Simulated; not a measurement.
Reactions of BFH$_{5}$NSi, SMILES `BN[SiH2]F`.

Calculated with an electronic-structure code (gas phase, PBE0-D4/def2-TZVP geometries, no zero-point term in ΔE). CBS: MP2 limit from def2 TZ/QZ plus the TZ coupled-cluster correction, frozen cores. This one scheme is used for every species. For Ge outer-core shells are correlated without core-valence functions, which leaves a few kJ/mol of doubt a bond. Scalar relativity is left out up to krypton. Each species was taken in one conformer, which may not be the lowest.

(1) Order these by ΔE at CCSD(T)/CBS, lowest first. (An estimate is asked.)
A. `BN[SiH2]F` + `N=CF` → `F/C=N/[SiH2]F` + `BN`
B. `BN[SiH2]F` + `[SiH3][SiH2]N[SiH2]Cl` → `BN([SiH2][SiH3])[SiH2]Cl` + `N[SiH2]F`
C. `BN[SiH2]F` + `BC` → `BC[SiH2]F` + `BN`
D. `BN[SiH2]F` + `C=C=C(C)OC` → `BN[SiH2]OC` + `C=C=C(C)F`
E. `BN[SiH2]F` + SiH₄ → `BN[SiH2][SiH3]` + H–F
F. `BN[SiH2]F` + `C[NH][GeH3]` → `C[N]([GeH3])[SiH2]F` + `BN`
G. `BN[SiH2]F` + `[BH2][GeH2][SiH3]` → `F[SiH2][GeH2][SiH3]` + `BNB`

Largest T1 diagnostic: 0.013, for `F/C=N/[SiH2]F`.

## Answers

(1) G (-60.4 kJ/mol), F (-26.8 kJ/mol), A (-6.5 kJ/mol), B (+8.4 kJ/mol), C (+39.4 kJ/mol), D (+58.5 kJ/mol), E (+152.3 kJ/mol).

Wall times of runs on species here: PBE0-D4/def2-TZVP vibrational analysis (16 runs), 1.2 s to 6.3 min each. They ran on 2 to 4 threads of various Arm Neoverse and Intel Xeon processors (where recorded), plus one NVIDIA H100 GPU for one of the runs. Some shared hosts and GPUs; development build.
